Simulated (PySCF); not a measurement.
# Bh⁸⁹⁺: ionisation energy

Bh⁸⁹⁺ [Ar] → Bh⁹⁰⁺ [Ne] 3s2 3p5 [3p1/2^2 3p3/2^3, M_J = 3/2], as a difference of total energies. Calculation: PySCF 2.14, in an uncontracted even-tempered set (17 s from 41 bohr⁻², ratio 2.4; 15 p from 53 bohr⁻², ratio 2.4; 4 d from 180 bohr⁻², ratio 2.6; 4 f from 280 bohr⁻², ratio 2.6); the two-component X2C-1e Hamiltonian. Correlated levels: 1s2 frozen; the 44 highest virtual spinors dropped. "Screened" scales the spin-orbit matrix elements by Boettger's factors to mimic the two-electron term; Breit and QED terms are absent.

| method | ionisation energy (eV) |
| --- | --- |
| GHF (spin-free) | 14478.9 |
| GMP2 (spin-free) | 14480.3 |
| GHF (screened spin-orbit) | 13923.7 |
| GMP2 (screened spin-orbit) | 13925.1 |

Breit and QED terms and the two-electron picture change are absent.

The spin-free rows lack the spin-orbit shift.

For comparison: 13900 ± 300 eV (theoretical estimate listed by NIST; NIST Atomic Spectra Database, ionization energies).
